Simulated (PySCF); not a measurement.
## Deuteron quadrupole couplings in `CCCPC(C)(C)C`

C7H17P.
Geometry (GFN2-xTB, Å), atoms numbered from 1 in this order:
```xyz
25
C7H17P angstrom
C      3.766    0.163    0.629
C      2.654    0.098   -0.411
C      1.284   -0.076    0.240
P     -0.022   -0.226   -1.079
C     -1.632   -0.129   -0.088
C     -1.796   -1.430    0.696
C     -2.742   -0.021   -1.137
C     -1.704    1.071    0.853
H      3.790   -0.751    1.219
H      4.733    0.286    0.148
H      3.610    1.002    1.304
H      2.657    1.013   -1.008
H      2.838   -0.738   -1.091
H      1.077    0.764    0.907
H      1.273   -0.999    0.828
H     -0.016    1.138   -1.413
H     -2.777   -1.466    1.170
H     -1.704   -2.287    0.031
H     -1.040   -1.515    1.474
H     -2.702   -0.865   -1.824
H     -3.721   -0.014   -0.658
H     -2.635    0.895   -1.716
H     -0.997    0.977    1.673
H     -1.500    1.997    0.318
H     -2.704    1.139    1.281
```

Level: PBE0/pcSseg-1 (PySCF, non-relativistic); Q(2H) = 0.00286 b; rigid geometry, the same for H and D, with no vibrational averaging.

**Question.** Rank these positions by the coupling χzz of a deuteron there, largest first.
A. H12 (methylene hydrogen)
B. H16 (P–H hydrogen)
C. H9 (methyl hydrogen)
D. H14 (methylene hydrogen)

**Answer.** C (211 kHz), D (206 kHz), A (202 kHz), B (129 kHz).

**Question.** Give the electric field gradient Vzz (the principal value of largest size), its asymmetry and the 2H coupling at each hydrogen.

**Answer.** 
| atom | bonded to | bond length (Å) | Vzz (au) | η | χzz (kHz) |
| --- | --- | --- | --- | --- | --- |
| H9 | C1 | 1.088 | 0.3141 | 0.02 | 211 |
| H10 | C1 | 1.088 | 0.3165 | 0.02 | 213 |
| H11 | C1 | 1.088 | 0.3142 | 0.02 | 211 |
| H12 | C2 | 1.093 | 0.3010 | 0.03 | 202 |
| H13 | C2 | 1.093 | 0.3006 | 0.02 | 202 |
| H14 | C3 | 1.092 | 0.3070 | 0.02 | 206 |
| H15 | C3 | 1.094 | 0.3036 | 0.02 | 204 |
| H16 | P4 | 1.405 | 0.1919 | 0.09 | 129 |
| H17 | C6 | 1.089 | 0.3135 | 0.02 | 211 |
| H18 | C6 | 1.089 | 0.3111 | 0.02 | 209 |
| H19 | C6 | 1.088 | 0.3141 | 0.02 | 211 |
| H20 | C7 | 1.089 | 0.3110 | 0.02 | 209 |
| H21 | C7 | 1.089 | 0.3135 | 0.02 | 211 |
| H22 | C7 | 1.089 | 0.3121 | 0.02 | 210 |
| H23 | C8 | 1.087 | 0.3160 | 0.02 | 212 |
| H24 | C8 | 1.089 | 0.3129 | 0.02 | 210 |
| H25 | C8 | 1.090 | 0.3125 | 0.02 | 210 |

**Question.** Average by the element that carries the hydrogen.

**Answer.** on C: 209 kHz over 16 positions, mean bond length 1.090 Å; on P: 129 kHz over 1 position, mean bond length 1.405 Å.

**Question.** Give the 2H NMR doublet splittings at H15 for a magnetic field along the z, y and x axes of the gradient: 3χ/2, 3χ(1 + η)/4, 3χ(1 − η)/4.

**Answer.** With |χ| = 204.0 kHz and η = 0.017: 306, 156 and 150 kHz, to first order and without motion.

Isolated species at its GFN2-xTB geometry (one conformer only). GFN2-xTB bond lengths can be off by several hundredths of an ångström, more for odd bonds, and the gradients follow them. The small basis limits the accuracy of the gradients.

The run behind these numbers computed NMR shieldings as well. Hardware: Arm Neoverse N1, one thread (shared host). Cost: 80 s, 1.1 GiB resident at most.
